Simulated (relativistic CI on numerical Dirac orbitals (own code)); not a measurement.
Computed by Dirac-Coulomb-Breit CI, orbitals from a KLI potential per configuration, model QED (radiative potential, 1s self-energy scaled to tabulated hydrogen-like ionisation energies), unscaled Slater integrals (own radial code, finite nucleus).

The strongest absorption lines from the ground level of an ion, among the configurations computed and to levels below about 6910 eV (vacuum wavelength in nm, gf): 0.21091 (0.34), 0.26177 (1.3), 0.26686 (0.12), 0.27938 (4.8), 0.29345 (3.7), 0.32386 (0.37), 0.34242 (0.28), 0.36170 (0.21).

Question: Which ion is it?
A. Bk69+
B. Bk71+
C. Pa63+
D. Mt81+

Answer: A. Bk69+ has 28 electrons and the ground level 3s2 3p6 3d10 1S_0; the strongest line goes to 3s2 3p6 3d9 4f 1P°_1. The pattern of lines fixes the number of electrons, and along that sequence the line energies rise steadily with the charge (about as its square where n changes within one kind of shell, about linearly where n is kept but much faster in heavy ions where fine structure, which grows about as Z⁴, sets the gap, and irregularly where shells cross), which fixes Z. Configurations outside the model, such as inner-shell arrays, can give stronger lines. At this charge energies of transitions that change n are usually good to better than 1 %, and those within a shell (Δn = 0) to a few per cent.

LS names give the leading component of a level, which can be under half, so a name can repeat, a term be missing and a line seem to break the LS rules.

Timing: the run behind this needed 1.5 s of wall time on one thread (processor not recorded).
